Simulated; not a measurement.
Reactions of `[OH][SnH]([Cl])[Cl]`.

Gas-phase electronic energies from the program, PBE0-D4/def2-TZVP geometries. CCSD(T)/CBS is the MP2 limit (def2-TZVPP, def2-QZVPP) plus CCSD(T) − MP2 in def2-TZVPP, frozen cores. This one scheme is used for every species. Elements past krypton have def2 core potentials. For Br, Sn outer-core shells are correlated without core-valence functions, which leaves a few kJ/mol of doubt a bond. Scalar relativity is left out up to krypton. Each species was taken in one conformer, which may not be the lowest.

Task: Order these by ΔE at CCSD(T)/CBS, lowest first. (Estimate.)
A. `[OH][SnH]([Cl])[Cl]` + `B[SiH2]F` → `[OH][SnH]([Cl])[SiH2]F` + `BCl`
B. `[OH][SnH]([Cl])[Cl]` + `NCBCl` → `[NH2][SnH]([OH])[Cl]` + `ClBCCl`
C. `[OH][SnH]([Cl])[Cl]` + `[Cl][SnH2][Br]` → `[OH][SnH]([Cl])[Br]` + `[Cl][SnH2][Cl]`
D. `[OH][SnH]([Cl])[Cl]` + `C#C[SiH](Cl)OC` → `C#[C][SnH]([Cl])[Cl]` + `CO[SiH](O)Cl`

Result: D (-59.7 kJ/mol), A (-45.3 kJ/mol), C (+0.2 kJ/mol), B (+71.4 kJ/mol).

Largest T1 diagnostic: 0.013, for `[OH][SnH]([Cl])[SiH2]F`.

Wall times of runs on species here: PBE0-D4/def2-TZVP vibrational analysis (10 runs), 3.1 s to 2.8 min each. They ran on 2 to 4 threads of various Arm Neoverse and Intel Xeon processors (where recorded). Some shared hosts; development build.
